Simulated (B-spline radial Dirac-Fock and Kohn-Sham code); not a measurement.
# The Ga-like isoelectronic sequence (31 electrons), Z = 97 to 110

Method: relaxed Dirac-Fock hole states (ΔSCF) with Breit and QED corrections and a finite nucleus. Computed with a radial finite-basis atomic code. Binding energies in eV, tabulated ground configurations ([Ar] 3d10 4s2 4p1 throughout). Correlation energy is missing from these numbers.

```tsv
ion	1s	3s	3p3/2	4s	outermost level	NIST ionisation energy
Bk⁶⁶⁺	135907.0	10583.6	8974.5	5190.9	4753.7 (4p)	5040 ± 40
Cf⁶⁷⁺	139407.8	10904.5	9219.5	5350.6	4893.8 (4p)	5190 ± 40
Es⁶⁸⁺	142981.5	11232.6	9468.0	5513.6	5036.3 (4p)	5350 ± 50
Fm⁶⁹⁺	146625.9	11567.8	9720.1	5680.0	5181.3 (4p)	5510 ± 50
Md⁷⁰⁺	150348.1	11910.6	9975.7	5849.7	5328.6 (4p)	5680 ± 60
No⁷¹⁺	154147.8	12261.0	10234.9	6023.0	5478.5 (4p)	5850 ± 60
Lr⁷²⁺	158021.9	12619.0	10497.6	6199.8	5630.9 (4p)	6030 ± 70
Rf⁷³⁺	161982.9	12985.4	10763.9	6380.2	5785.8 (4p)	6200 ± 90
Db⁷⁴⁺	166028.4	13360.0	11033.8	6564.4	5943.4 (4p)	6380 ± 90
Sg⁷⁵⁺	170161.0	13743.2	11307.4	6752.5	6103.5 (4p)	6570 ± 100
Bh⁷⁶⁺	?	?	?	?	?	?
Hs⁷⁷⁺	178701.7	14536.6	11865.3	7140.5	6431.9 (4p)	6950 ± 120
Mt⁷⁸⁺	183102.9	14946.6	12149.7	7340.4	6600.1 (4p)	7150 ± 120
Ds⁷⁹⁺	187605.8	15366.5	12437.8	7544.7	6771.2 (4p)	7350 ± 140
```

Question: Fill in the row of Bh⁷⁶⁺.

Answer: 1s 174383.4, 3s 14135.3, 3p3/2 11584.5, 4s 6944.4, outermost 6266.3 (4p), NIST 6760 ± 110 eV.

NIST's values are for the lowest levels; a dash marks a value that is missing or belongs to another shell. Their kind here: theoretical. Where a p, d or f shell is open in either ion the computed value averages over both j values and all terms, while the table refers to the lowest levels; that difference holds spin-orbit splitting (largest in heavy or highly charged ions), term energies where several electrons share open shells, and correlation, and it can reach 10 % or more.
